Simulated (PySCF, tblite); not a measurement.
Isomers of C5H6F3P, one GFN2-xTB conformer each. Single-point energies are computed at PBE0/pcSseg-1 (PySCF, gas phase, no added dispersion term), electronic only.

Question: Rank them by PBE0/pcSseg-1 energy, lowest first (kJ/mol).
A. `[CH2:1]=[CH:2][P:3]([CH3:4])[C:5]([F:6])=[C:7]([F:8])[F:9]` with C1–C2–P3–C4 30°, C2–P3–C5–F6 -54°
B. `CC(C)=C=PC(F)(F)F`
C. `[CH2:1]=[CH:2][CH2:3][PH:4][C:5]([F:6])=[C:7]([F:8])[F:9]` with C1–C2–C3–P4 -114°, C2–C3–P4–C5 171°, C3–P4–C5–F6 64°
D. `[CH2:1]=[C:2]([CH3:3])/[P:4]=[CH:5]\[C:6]([F:7])([F:8])[F:9]` with C1–C2–P4–C5 78°
E. `[CH:1]#[C:2][CH2:3][P:4]([CH3:5])[C:6]([F:7])([F:8])[F:9]` with C2–C3–P4–C5 73°

Answer: D (0.0), B (16.2), E (50.2), A (75.1), C (97.0).

GFN2-xTB itself gives, in the same order: 0.0, 11.7, 30.8, 56.3, 55.8. Both levels put the same isomer lowest; measured from each level's own lowest isomer, the values differ by up to 41.2 kJ/mol (C=CCPC(F)=C(F)F: 55.8 against 97.0).

Q: Which frontier levels, dipoles and rotational constants go with these structures?

A: 
```json
{"SMILES": "C=C(C)/P=C\\C(F)(F)F", "HOMO (eV, PBE0/pcSseg-1)": "-7.58", "LUMO (eV)": "-2.49", "dipole (D)": "1.75", "A, B, C (MHz)": "2175, 1020, 928.7"}
{"SMILES": "CC(C)=C=PC(F)(F)F", "HOMO (eV, PBE0/pcSseg-1)": "-7.49", "LUMO (eV)": "-1.77", "dipole (D)": "3.72", "A, B, C (MHz)": "2466, 744.5, 737.6"}
{"SMILES": "C#CCP(C)C(F)(F)F", "HOMO (eV, PBE0/pcSseg-1)": "-7.67", "LUMO (eV)": "0.24", "dipole (D)": "2.04", "A, B, C (MHz)": "2693, 836.9, 759.5"}
{"SMILES": "C=CP(C)C(F)=C(F)F", "HOMO (eV, PBE0/pcSseg-1)": "-7.13", "LUMO (eV)": "-0.42", "dipole (D)": "1.76", "A, B, C (MHz)": "2415, 811.8, 765.9"}
{"SMILES": "C=CCPC(F)=C(F)F", "HOMO (eV, PBE0/pcSseg-1)": "-6.96", "LUMO (eV)": "-0.28", "dipole (D)": "1.85", "A, B, C (MHz)": "2646, 644.4, 584.8"}
```

Q: What happens when harmonic zero-point energies from GFN2-xTB frequencies are added?

A: 
```tsv
SMILES	ZPE (kJ/mol)	electronic (kJ/mol)	with ZPE (kJ/mol)
C=C(C)/P=C\C(F)(F)F	259.1	0.0	0.0
CC(C)=C=PC(F)(F)F	259.5	16.2	16.6
C#CCP(C)C(F)(F)F	252.1	50.2	43.2
C=CP(C)C(F)=C(F)F	254.8	75.1	70.9
C=CCPC(F)=C(F)F	253.0	97.0	91.0
```

The zero-point energies span 7.4 kJ/mol. The order is unchanged.

Wall times with 15 atoms in the input: PBE0/pcSseg-1 NMR shielding in PySCF (5 runs), 28 to 50 s each. They ran on one thread of various Arm Neoverse processors. The hosts were shared with other jobs.
